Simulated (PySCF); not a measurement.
A TDDFT job was run through a driver script with this input:

```
{"job": {"kind": "uv", "xc": "B3LYP", "basis": "def2-SVPD", "ip": true}, "charge": 0, "multiplicity": 1}
C      1.593921     0.935429    -0.151929
C      1.070271    -0.294323    -0.088504
Si    -0.756227    -0.549610     0.105136
O     -1.546850     0.915887     0.189220
O     -1.286012    -1.354240    -1.241594
H      0.954538     1.824093    -0.099878
H      2.669530     1.111980    -0.265371
H      1.743834    -1.159112    -0.147819
H     -1.067125    -1.328919     1.346754
H     -1.664257     1.290178     1.066377
H     -2.230479    -1.529266    -1.287453
```

Level of theory: TDDFT B3LYP/def2-SVPD, vertical, gas phase, core orbitals frozen in the response (PySCF 2.14.0, density-fitted response routines). Job line and output are in the format of a driver script around the code.

Q: Give the output without the SCF cycles.

A: 
```
converged SCF energy = -519.6121026338

Static polarisability (au): isotropic 58.554, principal 49.117 55.460 71.086

Singlet excitations
state   eV       nm        f      main configurations
  1   6.2517    198.3   0.01810   H-1->L 0.77, H->L 0.19
  2   6.8534    180.9   0.08003   H->L+1 0.55, H->L 0.33, H-1->L 0.09
  3   7.0859    175.0   0.18272   H->L+1 0.35, H->L 0.33, H->L+2 0.16
  4   7.2335    171.4   0.02350   H-2->L 0.55, H-1->L+1 0.29
  5   7.3648    168.3   0.01410   H-1->L+1 0.63, H-2->L 0.26
  6   7.5709    163.8   0.00329   H-3->L 0.84
  7   7.6842    161.3   0.06356   H->L+2 0.54, H-1->L+2 0.21
  8   7.8602    157.7   0.00395   H-4->L 0.79, H-1->L+2 0.12
  9   7.8812    157.3   0.00897   H-1->L+2 0.48, H->L+3 0.23, H->L+2 0.13
 10   7.9904    155.2   0.04358   H->L+3 0.67, H->L+2 0.10, H-1->L+2 0.08

Triplet excitations (Tamm-Dancoff, eV): 4.2900 5.8442 6.8026 6.9265
Vertical ionisation energy (delta-SCF) = 10.1616 eV
```

The structure is a single PBE0-D3(BJ)/def2-SVP conformer in the gas phase; no vibrational or solvent corrections.

H and L stand for HOMO and LUMO.

The vertical ionisation energy (ΔSCF) is 10.16 eV, 2.17 eV above S10.

Conformer computed: `[CH2:1]=[CH:2][SiH:3]([OH:4])[OH:5]`: C1–C2–Si3–O4 0°, H–O4–Si3–C2 -90°, H–O5–Si3–C2 -178°.

Cost: the TDDFT B3LYP/def2-SVPD run behind this (11 atoms in its input) needed 80 s on one thread (processor not recorded).
